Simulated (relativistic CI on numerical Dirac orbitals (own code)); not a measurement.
# Line list: Forbidden lines, Bk45+

Calculated at this level of theory: Dirac-Coulomb-Breit CI, orbitals from a KLI potential per configuration, model QED, unscaled Slater integrals (own radial code, finite nucleus).

CI space (outside the closed core [Ar] 3d10): 4s2 4p6 4d10 4f6, 4s2 4p6 4d9 4f7, 4s2 4p6 4d10 4f5 5s, 4s2 4p5 4d10 4f7, 4s2 4p6 4d10 4f5 5p, 4s2 4p6 4d10 4f4 5s2, 4s2 4p6 4d10 4f4 5s 5p, 4p6 4d10 4f8, 4s2 4p6 4d10 4f5 6p. Levels of other configurations are missing.

```
λ vac (nm)                      Lower                       Upper  Type   A (s⁻¹)  E lower (eV)  E upper (eV)
    54.831  4s2 4p6 4d10 4f6 7F_2 [3]  4s2 4p6 4d10 4f6 5G_2 [22]    M1  3.96e+04       21.0455       43.6575
    58.538  4s2 4p6 4d10 4f6 7F_3 [5]  4s2 4p6 4d10 4f6 5G_3 [26]    M1  1.79e+04       24.3798       45.5600
    59.259  4s2 4p6 4d10 4f6 5G_5 [7]  4s2 4p6 4d10 4f6 3H_4 [32]    M1  4.32e+04       27.2388       48.1612
    62.491  4s2 4p6 4d10 4f6 5G_5 [7]  4s2 4p6 4d10 4f6 5I_6 [30]    M1  1.42e+04       27.2388       47.0790
    63.224  4s2 4p6 4d10 4f6 5D_1 [2]   4s2 4p6 4d10 4f6 7F_2 [9]    M1  1.01e+05       13.9304       33.5407
    64.315  4s2 4p6 4d10 4f6 7F_3 [5]  4s2 4p6 4d10 4f6 5G_2 [22]    M1  4.69e+04       24.3798       43.6575
    65.374  4s2 4p6 4d10 4f6 7F_4 [6]  4s2 4p6 4d10 4f6 3H_5 [27]    M1  2.71e+04       26.6357       45.6012
    65.516  4s2 4p6 4d10 4f6 7F_4 [6]  4s2 4p6 4d10 4f6 5G_3 [26]    M1  6.68e+04       26.6357       45.5600
    65.702  4s2 4p6 4d10 4f6 3H_6 [4]  4s2 4p6 4d10 4f6 3H_5 [17]    M1  4.70e+04       22.3040       41.1748
    65.710  4s2 4p6 4d10 4f6 5G_5 [7]  4s2 4p6 4d10 4f6 3I_6 [28]    M1  2.67e+04       27.2388       46.1072
    72.541  4s2 4p6 4d10 4f6 7F_2 [9]  4s2 4p6 4d10 4f6 3G_3 [37]    M1  2.39e+04       33.5407       50.6324
    72.747  4s2 4p6 4d10 4f6 5D_1 [2]   4s2 4p6 4d10 4f6 7F_0 [8]    M1  1.75e+05       13.9304       30.9736
    75.004  4s2 4p6 4d10 4f6 7F_2 [3]  4s2 4p6 4d10 4f6 7F_1 [12]    M1  8.06e+04       21.0455       37.5759
    75.421  4s2 4p6 4d10 4f6 3H_6 [4]  4s2 4p6 4d10 4f6 5L_7 [14]    M1  4.25e+04       22.3040       38.7430
    81.944  4s2 4p6 4d10 4f6 7F_2 [3]  4s2 4p6 4d10 4f6 7F_3 [11]    M1  4.06e+04       21.0455       36.1759
    88.548  4s2 4p6 4d10 4f6 7F_3 [5]  4s2 4p6 4d10 4f6 7F_4 [13]    M1  1.87e+04       24.3798       38.3818
    89.003  4s2 4p6 4d10 4f6 3P_0 [1]   4s2 4p6 4d10 4f6 5D_1 [2]    M1  5.71e+04        0.0000       13.9304
    95.136  4s2 4p6 4d10 4f6 3H_6 [4]  4s2 4p6 4d10 4f6 5G_6 [10]    M1  4.98e+04       22.3040       35.3363
    103.99  4s2 4p6 4d10 4f6 5G_5 [7]  4s2 4p6 4d10 4f6 7F_5 [15]    M1  3.42e+04       27.2388       39.1617
    105.55  4s2 4p6 4d10 4f6 7F_4 [6]  4s2 4p6 4d10 4f6 7F_4 [13]    M1  2.26e+04       26.6357       38.3818
```

Terms are leading LS components. Brackets give the number of a level in order of energy, since labels repeat. The list gives strong lines, with weight on those to low levels, among the lowest 400 of 9685 levels, so that lines to higher ones, which can be the strongest, are missing. Levels whose partners in the same complex of configurations lie outside the list can be far off, and so can their lines. Rates are taken at the computed energies, electric ones in the length gauge.

At this charge energies of transitions that change n are usually good to better than 1 %, and those within a shell (Δn = 0) to a few per cent.

LS names give the leading component of a level, which can be under half, so a name can repeat, a term be missing and a line seem to break the LS rules.

The run behind this needed 25 s on one thread (processor not recorded).
